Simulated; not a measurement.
Reactions of CH₆BFSi₂, SMILES `F[SiH]1CB1[SiH3]`.

Isolated molecules relaxed with PBE0-D4/def2-TZVP; ΔE leaves out vibrations. CCSD(T)/CBS adds triple-zeta CCSD(T) − MP2 to the extrapolated MP2 energy (def2 sets, frozen cores). This one scheme is used for every species. Functionals use def2-TZVPP. Each species was taken in one conformer, which may not be the lowest.

| reaction | CCSD(T)/CBS(def2) (eV) |
| --- | --- |
| `F[SiH]1CB1[SiH3]` + `[NH2][AlH][OH]` → `[OH][AlH][NH][SiH3]` + `F[SiH]1BC1` | -0.35 |
| `F[SiH]1CB1[SiH3]` + `COB(N)O` → `COB(N)O[SiH3]` + `F[SiH]1BC1` | ? |
| `F[SiH]1CB1[SiH3]` + `CO[Si](O)(O)O` → `CO[Si](O)(O)O[SiH3]` + `F[SiH]1BC1` | ? |
| `F[SiH]1CB1[SiH3]` + `NC([SiH3])S` → `NC([SiH3])S[SiH3]` + `F[SiH]1BC1` | -0.42 |
| `F[SiH]1CB1[SiH3]` + `O[SiH2][NH][AlH2]` → `[AlH2][NH][SiH2]O[SiH3]` + `F[SiH]1BC1` | -0.90 |
| `F[SiH]1CB1[SiH3]` + `N=C(N)O` → `N=C(N)O[SiH3]` + `F[SiH]1BC1` | -0.64 |

Fill in the missing values. (Estimate.)

The program gave: `F[SiH]1CB1[SiH3]` + `COB(N)O` → `COB(N)O[SiH3]` + `F[SiH]1BC1`: -0.73 eV; `F[SiH]1CB1[SiH3]` + `CO[Si](O)(O)O` → `CO[Si](O)(O)O[SiH3]` + `F[SiH]1BC1`: -0.96 eV.

Largest T1 diagnostic: 0.014, for `F[SiH]1CB1[SiH3]`.

Wall times of runs on species here: PBE0-D4/def2-TZVP vibrational analysis (9 runs), 62 s to 3.2 min each. They ran on 2 to 4 threads of various AMD EPYC, Arm Neoverse and Intel Xeon processors (where recorded). Some shared hosts; development build.
